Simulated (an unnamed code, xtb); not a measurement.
One start relaxed at several levels (xtb for GFN2-xTB, else the unnamed code in def2-TZVP; correlated levels with the program's default frozen cores; the unnamed code runs restricted): Ti(O)2 (intended: SMILES [O]=[Ti]=[O]), every atom displaced at random, sigma 0.10 A.

```xyz
3

Ti     0.5048     0.4099    -0.0637
O     -0.7091     0.0279    -1.0951
O      0.2043    -0.4377     1.1587
```
Charge 0, spin multiplicity 1.

CCSD(T) started from a stationary point reached with r2SCAN/def2-TZVP. Bonds are judged by distance (1.2 times the sum of covalent radii, 1.32 for bridging hydrogen, 1.5 where pieces are held stiffly; atoms across a flat four-ring of two O, N, S or halogen bridges, and doubly bridged s-block atoms, are not joined).

```csv
level,first stationary point,lowering from it (kcal/mol),final structure,point group,O–Ti bonds (Å),lowest mode (cm⁻¹),"rough cost (core-s, shared machine)"
GFN2-xTB,minimum,0.0,same bonds,C2v,1.630,274,-
r2SCAN,minimum,0.0,same bonds,C2v,1.641,349,60
CCSD(T),minimum,0.0,same bonds,C2v,1.658,330,2000 (from a pre-relaxed start)
```

CCSD(T): Frozen core orbitals: 7, fewer than the noble-gas cores hold.
